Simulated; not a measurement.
Reactions of CH7NSSi, SMILES `[SiH3]NCS`.

Program: an electronic-structure code. Geometries: PBE0-D4/def2-TZVP. ΔE: electronic, gas phase. CBS: MP2 limit from def2 TZ/QZ plus the TZ coupled-cluster correction, frozen cores. This one scheme is used for every species. Functionals use def2-TZVPP. For Se outer-core shells are correlated without core-valence functions, which leaves a few kJ/mol of doubt a bond. Scalar relativity is left out up to krypton. Each species was taken in one conformer, which may not be the lowest.

```json
{"reaction": "`[SiH3]NCS` → `NC([SiH3])S`", "B2PLYP (kcal/mol)": "13.9"}
{"reaction": "`[SiH3]NCS` + `C=N` → `C=NCN[SiH3]` + H₂S", "B2PLYP (kcal/mol)": "-2.5"}
{"reaction": "`[SiH3]NCS` + `O=C[SeH]` → `O=C([SiH3])[SeH]` + `NCS`", "B2PLYP (kcal/mol)": "14.2"}
{"reaction": "`[SiH3]NCS` + `C#C[SiH2]CC` → `C#C[SiH2]C[SiH3]` + `CNCS`", "B2PLYP (kcal/mol)": "15.7"}
{"reaction": "`[SiH3]NCS` + H–F → `FCN[SiH3]` + H₂S", "B2PLYP (kcal/mol)": "-1.9"}
{"reaction": "`[SiH3]NCS` + `C[SiH](Cl)Cl` → `[SiH3]C[SiH](Cl)Cl` + `NCS`", "B2PLYP (kcal/mol)": "12.5"}
{"reaction": "`[SiH3]NCS` → `NC[SiH2]S`", "B2PLYP (kcal/mol)": "-10.4"}
```

Q: Give the CCSD(T)/CBS values in the same order. (Estimate.)

A: The calculation gave: 12.7, -2.3, 13.4, 15.3, 1.4, 11.1, -11.2 kcal/mol.

Largest T1 diagnostic: 0.015, for `O=C([SiH3])[SeH]`.

Wall-clock times of runs on species here (2 to 13 atoms): PBE0-D4/def2-TZVPP single point (16 runs), 0.15 to 6 s each; CCSD(T)/def2-TZVPP single point (16 runs), 0.25 s to 4.9 min each. They ran on 2 to 4 threads of various AMD EPYC and Arm Neoverse processors (where recorded). Some hosts were shared, so the times are rough. The program was a development build.
